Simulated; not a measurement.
# Molecular dynamics of Cl$_{2}$H$_{3}$HfNO

input.yaml

```yaml
crystal:
  periodic: [false, false, false]
  atoms:
    - { symbol: Hf, position_ang: [-0.091212, 0.003199, -0.113742] }
    - { symbol: O, position_ang: [-0.143199, -0.234969, 1.771599] }
    - { symbol: H, position_ang: [-0.347153, -0.348511, 2.698981] }
    - { symbol: "N", position_ang: [1.861562, -0.000604, -0.582948] }
    - { symbol: H, position_ang: [2.636587, -0.119573, 0.065477] }
    - { symbol: H, position_ang: [2.239014, 0.116761, -1.521894] }
    - { symbol: Cl, position_ang: [-1.030771, 2.069411, -0.801229] }
    - { symbol: Cl, position_ang: [-1.156528, -1.767114, -1.278244] }
basis:
  gaussian: { orbitals: def2-SVP }
hamiltonian:
  xc: pbe0
md:
  timestep: 0.5
  n_steps: 250
  ensemble: nve
  temperature: 100.0
  initial_velocities: maxwell_boltzmann
  seed: 633647
```

Run as:

```bash
$ dft run input.yaml --threads 4 --pin off --max-ram 5120MiB --backend cpu --events-out ev --progress --plain --runs-dir out
```

It starts from a relaxed structure.

Output, in part (one step line in 9, the closing report, with atoms numbered from 0):

```
md step     0: t =     0.00 fs  T =   100.0 K  F+E_penalty+E_count = -29922.39987779 eV  E_kin = 0.077556 eV  conserved = -29922.32232179 eV  (27 SCF iters)
md step     9: t =     4.50 fs  T =    89.5 K  F+E_penalty+E_count = -29922.39170851 eV  E_kin = 0.069420 eV  conserved = -29922.32228889 eV  (33 SCF iters)
md step    18: t =     9.00 fs  T =    83.8 K  F+E_penalty+E_count = -29922.38729715 eV  E_kin = 0.064997 eV  conserved = -29922.32230040 eV  (33 SCF iters)
md step    27: t =    13.50 fs  T =    73.1 K  F+E_penalty+E_count = -29922.37898131 eV  E_kin = 0.056709 eV  conserved = -29922.32227216 eV  (33 SCF iters)
md step    36: t =    18.00 fs  T =    61.7 K  F+E_penalty+E_count = -29922.37010139 eV  E_kin = 0.047842 eV  conserved = -29922.32225893 eV  (30 SCF iters)
md step    45: t =    22.50 fs  T =    61.8 K  F+E_penalty+E_count = -29922.37020717 eV  E_kin = 0.047961 eV  conserved = -29922.32224647 eV  (34 SCF iters)
md step    54: t =    27.00 fs  T =    52.0 K  F+E_penalty+E_count = -29922.36252793 eV  E_kin = 0.040297 eV  conserved = -29922.32223114 eV  (30 SCF iters)
md step    63: t =    31.50 fs  T =    51.2 K  F+E_penalty+E_count = -29922.36192262 eV  E_kin = 0.039706 eV  conserved = -29922.32221622 eV  (26 SCF iters)
md step    72: t =    36.00 fs  T =    47.4 K  F+E_penalty+E_count = -29922.35898209 eV  E_kin = 0.036751 eV  conserved = -29922.32223100 eV  (26 SCF iters)
md step    81: t =    40.50 fs  T =    40.8 K  F+E_penalty+E_count = -29922.35383345 eV  E_kin = 0.031635 eV  conserved = -29922.32219877 eV  (34 SCF iters)
md step    90: t =    45.00 fs  T =    43.2 K  F+E_penalty+E_count = -29922.35577154 eV  E_kin = 0.033536 eV  conserved = -29922.32223539 eV  (33 SCF iters)
md step    99: t =    49.50 fs  T =    33.0 K  F+E_penalty+E_count = -29922.34778464 eV  E_kin = 0.025598 eV  conserved = -29922.32218626 eV  (32 SCF iters)
md step   108: t =    54.00 fs  T =    35.1 K  F+E_penalty+E_count = -29922.34941109 eV  E_kin = 0.027196 eV  conserved = -29922.32221523 eV  (32 SCF iters)
md step   117: t =    58.50 fs  T =    30.0 K  F+E_penalty+E_count = -29922.34545964 eV  E_kin = 0.023282 eV  conserved = -29922.32217809 eV  (33 SCF iters)
md step   126: t =    63.00 fs  T =    29.6 K  F+E_penalty+E_count = -29922.34516687 eV  E_kin = 0.022983 eV  conserved = -29922.32218434 eV  (33 SCF iters)
md step   135: t =    67.50 fs  T =    32.0 K  F+E_penalty+E_count = -29922.34702705 eV  E_kin = 0.024852 eV  conserved = -29922.32217489 eV  (33 SCF iters)
md step   144: t =    72.00 fs  T =    24.7 K  F+E_penalty+E_count = -29922.34129795 eV  E_kin = 0.019139 eV  conserved = -29922.32215894 eV  (34 SCF iters)
md step   153: t =    76.50 fs  T =    27.5 K  F+E_penalty+E_count = -29922.34347383 eV  E_kin = 0.021305 eV  conserved = -29922.32216889 eV  (26 SCF iters)
md step   162: t =    81.00 fs  T =    24.2 K  F+E_penalty+E_count = -29922.34097102 eV  E_kin = 0.018795 eV  conserved = -29922.32217555 eV  (26 SCF iters)
md step   171: t =    85.50 fs  T =    27.6 K  F+E_penalty+E_count = -29922.34359613 eV  E_kin = 0.021417 eV  conserved = -29922.32217872 eV  (33 SCF iters)
md step   180: t =    90.00 fs  T =    39.4 K  F+E_penalty+E_count = -29922.35275371 eV  E_kin = 0.030536 eV  conserved = -29922.32221744 eV  (34 SCF iters)
md step   189: t =    94.50 fs  T =    41.7 K  F+E_penalty+E_count = -29922.35451600 eV  E_kin = 0.032319 eV  conserved = -29922.32219692 eV  (33 SCF iters)
md step   198: t =    99.00 fs  T =    56.5 K  F+E_penalty+E_count = -29922.36608622 eV  E_kin = 0.043850 eV  conserved = -29922.32223608 eV  (33 SCF iters)
md step   207: t =   103.50 fs  T =    58.7 K  F+E_penalty+E_count = -29922.36777328 eV  E_kin = 0.045549 eV  conserved = -29922.32222460 eV  (33 SCF iters)
md step   216: t =   108.00 fs  T =    63.6 K  F+E_penalty+E_count = -29922.37152274 eV  E_kin = 0.049291 eV  conserved = -29922.32223139 eV  (33 SCF iters)
md step   225: t =   112.50 fs  T =    67.1 K  F+E_penalty+E_count = -29922.37427489 eV  E_kin = 0.052036 eV  conserved = -29922.32223878 eV  (34 SCF iters)
md step   234: t =   117.00 fs  T =    63.2 K  F+E_penalty+E_count = -29922.37119674 eV  E_kin = 0.048987 eV  conserved = -29922.32221023 eV  (34 SCF iters)
md step   243: t =   121.50 fs  T =    70.8 K  F+E_penalty+E_count = -29922.37712863 eV  E_kin = 0.054890 eV  conserved = -29922.32223857 eV  (34 SCF iters)
md step   250: t =   125.00 fs  T =    64.4 K  F+E_penalty+E_count = -29922.37204513 eV  E_kin = 0.049918 eV  conserved = -29922.32212706 eV  (30 SCF iters)
Total energy: -29922.37210530 eV, -1099.6268927574 hartree
Atom 0 at    -0.103579     0.010829    -0.117938 Å, force     0.270411     0.129025     0.274263 eV/Å
Atom 1 at    -0.154159    -0.331687     1.759584 Å, force     0.014422     0.123873    -0.007364 eV/Å
Atom 2 at    -0.299841    -0.404396     2.706056 Å, force     0.018655    -0.002351    -0.239928 eV/Å
Atom 3 at     1.853489     0.008959    -0.606740 Å, force    -0.452630     0.121996    -0.641112 eV/Å
Atom 4 at     2.602964    -0.324174    -0.016969 Å, force     0.333524    -0.037498     0.083908 eV/Å
Atom 5 at     2.196960     0.194693    -1.562773 Å, force    -0.070713    -0.110282     0.627351 eV/Å
Atom 6 at    -0.997825     2.109901    -0.803816 Å, force     0.004904    -0.143346     0.036999 eV/Å
Atom 7 at    -1.118262    -1.800956    -1.236400 Å, force    -0.118573    -0.081416    -0.134115 eV/Å
Dipole moment:     0.508547    -0.088401     0.499865 e Å
```

The run went to its last step. The conserved energy stayed within 0.035 meV per atom of its start (net change 0.024 meV per atom), so the integration is sound. Over the second half the temperature averaged 0.45 of the 100 K drawn at the start: a run that starts near a minimum puts about half its kinetic energy into the potential. A run of 0.12 ps of so small a system gives no equilibrium averages.

The same pairs are bonded in the first frame and the last. Pairs count as bonded within 1.25 times the sum of covalent radii (0.12 Å more for H–H).

Last frame:

```xyz
8
Properties=species:S:1:pos:R:3
Hf -0.104 0.011 -0.118
O -0.154 -0.332 1.760
H -0.300 -0.404 2.706
N 1.853 0.009 -0.607
H 2.603 -0.324 -0.017
H 2.197 0.195 -1.563
Cl -0.998 2.110 -0.804
Cl -1.118 -1.801 -1.236
```

Run time: 9.2 min on 4 threads of Arm Neoverse V1, with other jobs on the host, peak memory 0.27 GiB.
